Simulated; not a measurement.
The seaborgium anion Sg- inside a hard spherical wall (all orbitals vanish at R), configuration held at [Rn] 5f14 6d5 7s2 and not refilled when levels cross. All-electron calculation, scalar-relativistic Kohn-Sham, LDA (Slater exchange, Perdew-Wang correlation), spin-polarised, spherical densities, finite nucleus; open shells are filled with parallel spins first (spin-orbit coupling, left out, can overturn this in heavy ions); Fermi nuclear charge, rms radius 5.97 fm (estimated from 0.836 A^(1/3) + 0.57 fm). Program: a radial shooting solver on a logarithmic mesh with Libxc functionals. Eigenvalues in eV for spin up, with the zero of energy where the potential of the charges vanishes at infinity; a dash marks a level that is unbound or too diffuse for the functional's potential to be trusted. A positive occupied level is held by the wall or, in an anion where self-interaction has pushed it up, behind a barrier. The pressure on the wall is -dE/dV.

R (bohr)  E (hartree)  kinetic (hartree)    e(6p)    e(5f)   e(7s)   e(6d)  e(7p, empty)  e(7d, empty)  pressure (GPa)
20        -40435.4008          51203.326  -34.152  -22.816  -1.813   1.670         2.158         2.658        0.000295
12        -40435.3991          51203.328  -33.882  -22.541  -1.608   1.904         2.968         5.149          0.0139
7         -40435.3528          51203.568  -32.066  -20.674  -0.253   3.474         5.658        12.603            1.98
3.5       -40433.4851          51211.015  -16.902   -3.928  19.407  19.497        37.327        65.940             496
3         -40431.4366          51219.064   -8.936    5.195  35.661  29.949        61.511        99.453            1610
2.5       -40426.0585          51240.241    6.522   22.024  72.082  51.246        111.75        163.91            6560
2         -40408.8969          51305.347   44.453   57.857  166.31  103.53        231.06        306.58           35900

Time and hardware: 7 timed runs behind this took 0.43 to 0.56 s of wall time each (median 0.45 s), on one thread (processor not recorded).
